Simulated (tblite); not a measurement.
C4H6ClF3Si.
Atom-mapped SMILES: `[F:1][C:2]([F:3])([F:4])[Si@H:5]1[CH2:6][C@@H:7]([Cl:8])[CH2:9]1` (hydrogens: H10 on Si5; H11, H12 on C6; H13 on C7; H14, H15 on C9)

Structure optimised with GFN2-xTB, isolated species.

Question: What internal coordinates does the optimisation give?

Answer: 
```csv
bond,length (Å)
"F1–C2, C2–F3, C2–F4",1.346
C2–Si5,1.948
"Si5–C6, Si5–C9",1.907
"C6–C7, C7–C9",1.536
C7–Cl8,1.780
Si5–H10,1.460
"C6–H11, C9–H14",1.086
"C6–H12, C9–H15",1.090
C7–H13,1.089
```

Bonds in one row agree within 0.01 Å and their mean is given. A selection of angles:
```csv
angle,degrees
F1–C2–F3,106.4
F1–C2–Si5,113.6
F3–C2–Si5,112.0
C2–Si5–C6,116.2
C6–Si5–C9,76.4
Si5–C6–C7,89.1
C6–C7–Cl8,113.8
C6–C7–C9,100.3
```

Torsions: F1–C2–Si5–C6 -44° (synclinal); C2–Si5–C6–C7 128° (anticlinal); Si5–C6–C7–Cl8 -141° (anticlinal); C6–C7–C9–Si5 19° (synperiplanar); C2–Si5–C9–C7 -128° (anticlinal).

All 3 C–F bonds measure 1.344 to 1.347 Å. Si5 (SiH silicon) has angles from 76.4° to 120.5°. The 4-membered ring Si5–C6–C7–C9 has internal angles of 76.4° to 100.3°; it is puckered, 0.12 Å rms from its mean plane, widest ring torsion 19°. The 3 C–Si bonds span 1.907 Å (Si5–C9, drawn single) to 1.948 Å (C2–Si5, drawn single), a spread of 0.041 Å.

Point group: Cs (tolerance 0.08 Å). Its GFN2-xTB frequencies are all real (lowest 16 cm⁻¹). One conformer, not necessarily the lowest. 3 starts were optimised and ended at 0.00, 0.02 and 0.16 kcal/mol (GFN2-xTB); the lowest of these is shown.

The numbers are calculated, not measured.

Wall-clock times with 15 atoms in the input: GFN2-xTB geometry optimisation, 0.86 s; GFN2-xTB harmonic vibrations run, 1.1 s. They ran on one thread of Arm Neoverse N1. This isn't a like-for-like benchmark. The hosts were shared with other jobs, which can slow a run.
